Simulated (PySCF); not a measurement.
## Which basis set comes closest?

Molecule: SMILES CC(C)(C)[N+](=O)[O-], C4H9NO2.

Mapped SMILES: `[CH3:1][C:2]([CH3:3])([CH3:4])[N+:5](=[O:6])[O-:7]`. Each H is labelled by its parent atom.

Geometry PBE0-D3(BJ)/def2-SVP throughout; GIAO in PySCF 2.14.0 with density-fitted response routines, gas phase, one conformer, non-relativistic; equivalent atoms averaged; functional PBE0.

Reference values (measured; solution, not stated per compound (mostly CDCl3 or CCl4); Pretsch, Buehlmann, Badertscher, Structure Determination of Organic Compounds, 4th ed. (2009)): δ(C2) = 85.2 ppm, δ(C1/C3/C4) = 26.9 ppm, δ(H(C1)/H(C3)/H(C4)) = 1.59 ppm. Computed shifts are taken against TMS, calculated as an isolated molecule at each level.

Task: How do the basis sets STO-3G, 6-31G, 6-31G*, 6-311+G(2d,p) perform against the reference? Times are CPU seconds on 1 thread of an Intel Xeon 6975P-C, shared host.

Result: 
```csv
basis set,functions,C2,C1/C3/C4,H(C1)/H(C3)/H(C4),mean abs. error C,abs. error H,core-s
STO-3G,44,65.7,25.9,1.41,10.2,0.18,3
6-31G,81,82.6,28.8,1.72,2.3,0.13,6.4
6-31G*,116,77.5,27.2,1.46,4.0,0.13,9
"6-311+G(2d,p)",243,83.9,28.3,1.46,1.3,0.13,26
```

For 13C the closest is 6-311+G(2d,p) (1.3 ppm) and the furthest STO-3G (10.2 ppm).

For 1H the closest is 6-31G (0.13 ppm, with 6-31G*, 6-311+G(2d,p) practically level) and the furthest STO-3G (0.18 ppm). Where a smaller basis beats a larger one, errors probably cancel. One molecule is a small sample, and vibrational and solvent effects are absent from the calculation.

A small basis that lands close on one nucleus may do so by chance; judge by the trend and by all nuclei.
